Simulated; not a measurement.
Reactions of C₃H₁₀AlN (`C[CH](C)[AlH][NH2]`).

Calculated with an electronic-structure code (gas phase, PBE0-D4/def2-TZVP geometries, no zero-point term in ΔE). CCSD(T)/CBS adds triple-zeta CCSD(T) − MP2 to the extrapolated MP2 energy (def2 sets, frozen cores). This one scheme is used for every species. Open shells (•) are unrestricted, without spin–orbit coupling. For Br outer-core shells are correlated without core-valence functions, which leaves a few kJ/mol of doubt a bond. Scalar relativity is left out up to krypton. Each species was taken in one conformer, which may not be the lowest. Close contacts that the SMILES don't draw, and that count in the energies: Cl···Al 2.70 Å in `[NH2][AlH][CH2]Cl`.

(1) Order these by ΔE at CCSD(T)/CBS, lowest first. (An estimate is asked.)
A. `C[CH](C)[AlH][NH2]` + HCl → `C[CH](C)[AlH][Cl]` + NH₃
B. `C[CH](C)[AlH][NH2]` → `C[CH2][AlH][CH2]N`
C. `C[CH](C)[AlH][NH2]` + `CCl` → `[NH2][AlH][CH2]Cl` + `CCC`
D. `C[CH](C)[AlH][NH2]` → `[NH2][AlH]`• + `C[CH]C`•
E. `C[CH](C)[AlH][NH2]` → `[NH2][AlH2]` + `C=CC`
F. `C[CH](C)[AlH][NH2]` + `[SiH3]Br` → `[NH2][AlH][Br]` + `CC(C)[SiH3]`
G. `C[CH](C)[AlH][NH2]` + `C[SiH](C)O[SiH3]` → `C[SiH](C)[AlH][NH2]` + `CC(C)O[SiH3]`
H. `C[CH](C)[AlH][NH2]` → `CC(C)[NH][AlH2]`

Largest T1 diagnostic: 0.015, for `[NH2][AlH]`•.

## Answers

(1) F (-21.6 kcal/mol), A (-18.2 kcal/mol), C (-5.3 kcal/mol), H (+9.4 kcal/mol), E (+26.8 kcal/mol), B (+36.5 kcal/mol), G (+40.5 kcal/mol), D (+77.1 kcal/mol).

Wall times of runs on species here (2 to 15 atoms): PBE0-D4/def2-TZVP relaxation (19 runs), 0.65 to 84 s each on 2 to 4 threads, plus one NVIDIA H100 GPU for 2 of the runs; PBE0-D4/def2-TZVP vibrational analysis (17 runs), 1.5 s to 4.6 min each on 2 to 4 threads, plus one NVIDIA H100 GPU for one of the runs. They ran on various AMD EPYC and Arm Neoverse processors (where recorded). Some hosts and some GPUs were shared, so the times are rough. The program was a development build.
